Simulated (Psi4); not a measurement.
Here is a job for Psi4.
```
memory 2 GB

molecule {
0 1
  B    -0.55318244   -0.56137885   -0.85321596
  H    -0.35458534   -1.71806379   -0.73412171
  H    -1.65257791   -0.14075825   -0.93036660
  F     0.36847218    0.10605436   -1.58472418
  S     0.00406839    0.14720601    1.15624983
  H     1.30300151   -0.05981880    0.93833775
  H     0.08873014    1.41574970    0.75475077
}

set basis cc-pvdz

energy('cam-b3lyp')
print_variables()
```

What number of basis functions does CAM-B3LYP/cc-pVDZ (Psi4 1.11) give?

66

Predict the dipole moment from CAM-B3LYP/cc-pVDZ.

3.22 D

Estimate the nuclear repulsion energy that CAM-B3LYP/cc-pVDZ returns for this input.

99.0906 Eh

Predict the total energy from CAM-B3LYP/cc-pVDZ.

-525.2810 Eh
